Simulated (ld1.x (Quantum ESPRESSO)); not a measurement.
## Pseudopotential generation for thulium (Tm): TM, PW91, scalar-relativistic.

```json
{"Element": "thulium (Tm)", "Generator": "ld1.x (Quantum ESPRESSO) 7.5", "Type": "norm-conserving Troullier–Martins (Kleinman–Bylander form)", "Functional": "PW91", "Relativity": "scalar-relativistic", "Frozen core": "[Kr] 4d10 5s2", "Valence charge": "21", "Reference configuration": "4f13 5p6 5d0.5 6s1.5 6p0", "Partial waves": "6s (bound): rc 2.65 bohr; 5p (bound): rc 2.30 bohr; 4f (bound): rc 0.60 bohr; 5d (bound): rc 3.35 bohr", "Local potential": "the d channel", "Core correction": "Bessel-smoothed model core inside 0.50 bohr"}
```

All-electron outer shells of the reference configuration (PW91, scalar-relativistic, ld1.x):

| shell | level (eV) | outermost node (bohr) | outermost maximum (bohr) |
| --- | --- | --- | --- |
| 4d | -171.43 | 0.24 | 0.50 |
| 5s | -53.17 | 0.59 | 1.10 |
| 5p | -26.72 | 0.63 | 1.26 |
| 6s | -3.89 | 1.49 | 3.33 |
| 4f | -2.93 | – | 0.50 |
| 6p | -1.20 | 1.85 | 4.79 |
| 5d | -0.79 | 0.72 | 2.15 |

Calculated quality:

| Property | Result |
| --- | --- |
| Ghost test | ghost state, extra bound levels that the all-electron valence spectrum of the same l lacks: s at -13.1 eV (other channels not judged); a true bound ghost makes a file unfit for plane-wave use (spherical-Bessel basis up to 400 Ry, 20 bohr box) |
| Configuration tests | 2 of 7 tests not solved or not reliable; not counted: 4f13 5p5 5d0 6s2 6p0 (solver errors, printed error -4434 eV); 4f12 5p6 5d0 6s2 6p0 (solver errors, printed error -4706 eV) |

Generation and tests took about 3.5 s on one core of a shared server CPU.
